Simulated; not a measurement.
Results of a calculation; reference values are marked as such.
All-electron atom: the terbium ion Tb3+ in [Xe] 4f8.

Level of theory: Dirac Kohn-Sham, PBE, spin-unpolarised, spherical densities, finite nucleus; open shells are shared between the two j in proportion to 2j + 1; Fermi nuclear charge, rms radius 5.06 fm (a radial shooting solver on a logarithmic mesh with Libxc functionals).

Energy parts (eV):
| part | energy |
|---|---|
| total | -318818.54 |
| kinetic | 348632.20 |
| electron-nucleus | -782845.66 |
| Hartree | 122367.09 |
| exchange-correlation | -6972.17 |

Orbitals (lengths in bohr, moments of r in powers of bohr; r(max) is where P^2 peaks):
orbital     occ.  eigenvalue (eV)      <r>   r(max)
1s1/2          2        -51827.30  0.02151  0.01364
2s1/2          2        -8614.103  0.09096  0.07767
2p1/2          2        -8188.050  0.07590  0.05859
2p3/2          4        -7441.524  0.08284  0.06451
3s1/2          2        -1936.307   0.2390   0.2200
3p1/2          2        -1750.933   0.2286   0.2073
3p3/2          4        -1596.836   0.2418   0.2198
3d3/2          4        -1277.305   0.2141   0.1744
3d5/2          6        -1243.692   0.2182   0.1779
4s1/2          2        -409.5478   0.5409   0.5049
4p1/2          2        -336.8522   0.5520   0.5087
4p3/2          4        -302.4337   0.5819   0.5351
4d3/2          4        -182.6325   0.6155   0.5414
4d5/2          6        -176.3931   0.6260   0.5500
5s1/2          2         -76.3625    1.299    1.171
5p1/2          2         -56.1198    1.443    1.272
5p3/2          4         -51.2902    1.530    1.347
4f5/2    3.42857         -34.6598   0.8218   0.5475
4f7/2    4.57143         -33.8082   0.8332   0.5524

The highest occupied level is 4f7/2 at -33.808 eV. The electron density at the nucleus is 6.867e+05 e/bohr^3. For comparison, the ionisation energy in NIST's Atomic Spectra Database is 39.33 eV (semi-empirical). In exact Kohn-Sham theory the highest level is minus the ionisation energy, but local and semilocal functionals leave it too shallow, through self-interaction and a potential that decays too fast; potentials with the right tail come closer. Summed over all electrons, <r^2> = 34.72 bohr^2, which gives a Langevin (diamagnetic) susceptibility term of -27.5 x 10^-6 cm^3/mol.

Beside tabulated values, note that spin-unpolarised runs miss the spin-polarisation part of the exchange energy of open shells.

The run behind this took 0.13 s of wall time on one thread of Arm Neoverse V2. The host was shared, so the time is rough.
